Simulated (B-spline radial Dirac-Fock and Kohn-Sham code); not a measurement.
The computed values come from an atomic code on a B-spline grid: Dirac-Fock (average of configuration) total-energy differences with a finite nucleus, the Breit interaction including its frequency dependence, and self-energy and vacuum-polarisation corrections. Free atoms and ions in their tabulated ground configurations, energies from the vacuum level.

Question: Order these levels by binding energy, lowest first.
A. Pb³⁺ 6s
B. Ac⁺ 6p3/2
C. Tc⁴⁺ 4d
D. Hg⁴⁺ 5d
E. Lu²⁺ 4f7/2
F. As 3d5/2

Answer: B (29.48 eV), E (31.59 eV), A (40.51 eV), F (48.59 eV), C (55.30 eV), D (63.47 eV).

Question: Order these levels by binding energy, lowest first.
A. Rb⁶⁺ 2p3/2
B. Dy 3p1/2
C. Tb²⁺ 3p1/2
D. W 3d5/2
E. Au⁺ 3d3/2
F. Hf³⁺ 3p3/2

Answer: C (1784.8 eV), D (1816.7 eV), B (1847.3 eV), A (1908.1 eV), F (2148.9 eV), E (2308.4 eV).
